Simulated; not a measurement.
**Relative stability**

The two ends of one reaction step of CH$_{7}$AlN$_{2}$O, closed shell (PBE0-D4/def2-TZVP).

A:

```tsv
atom	x (Å)	y (Å)	z (Å)
Al1	-0.9489	1.0326	0.1174
N2	0.6896	-0.0102	-0.3723
C3	0.8692	-1.3649	0.1641
N4	-1.5713	0.9303	-1.4490
H5	0.3225	-0.0276	-1.3371
O6	-0.9529	1.4514	1.7647
H7	1.5687	0.4952	-0.3760
H8	1.1192	-1.3159	1.2244
H9	1.6545	-1.9115	-0.3619
H10	-0.0691	-1.9086	0.0537
H11	-2.4362	1.2922	-1.8217
H12	-0.2454	1.3372	2.3936
```

B:

```
atom    x (Å)    y (Å)    z (Å)
 Al1  -0.5189   0.8655   0.2245
  N2   0.8067  -0.2461   0.5987
  C3   1.1664  -1.4660  -0.0899
  N4  -1.6034   0.5684  -1.1340
  H5  -1.5554  -0.2057  -1.7732
  O6  -0.8128   2.2621   1.1450
  H7   1.4219  -0.0585   1.3748
  H8   1.1118  -2.3490   0.5592
  H9   2.1771  -1.4288  -0.5158
 H10   0.4805  -1.6447  -0.9220
 H11  -2.3694   1.1748  -1.3744
 H12  -0.3045   2.5278   1.9070
```

Program: an electronic-structure code. Basis: def2-TZVPP. Cores are frozen in the correlated methods. B3LYP uses VWN-RPA correlation.

Q: Which structure is lower at CCSD(T), and by how much? (Judge from chemistry; the value comes from the calculation.)

A: By the calculation: B, by 217.3 kJ/mol (electronic energy, against the other). By their contacts, A is CH₇AlN₂O ([CH3][NH2][Al]([NH])[OH]) and B is CH₇AlN₂O ([CH3][NH][Al]([NH2])[OH]).

All methods give the same order:

| method | E(B) − E(A) (kJ/mol) |
| --- | --- |
| SPW92 | -196.5 |
| PBE-D4 | -198.9 |
| BLYP-D4 | -202.2 |
| r2SCAN-D4 | -214.9 |
| B97M-V | -220.3 |
| PBE0-D4 | -218.2 |
| B3LYP-D4 | -218.3 |
| r2SCAN0-D4 | -227.5 |
| BHLYP-D4 | -238.2 |
| CAM-B3LYP-D4 | -227.8 |
| wB97X-V | -228.3 |
| wB97M-V | -222.2 |
| B2PLYP | -216.8 |
| PBE-QIDH | -224.6 |
| RPA on PBE | -211.0 |
| HF | -262.2 |
| MP2 | -214.7 |
| CCSD | -227.4 |
| CCSD(T) | -217.3 |

T1 diagnostic: at most 0.015.

Labels in which every atom is bracketed show which atoms are joined, not bond orders.

For scale, one of the runs: CCSD(T)/def2-TZVPP, 264 basis functions, launched by `dft run in.yaml --threads 8 --pin off --events-out ev --progress --plain --max-ram 19148MiB`. The run took 24 s on 8 CPU threads of an Intel Xeon 6975P-C (shared host), with 7.1 GiB of host memory at its peak.
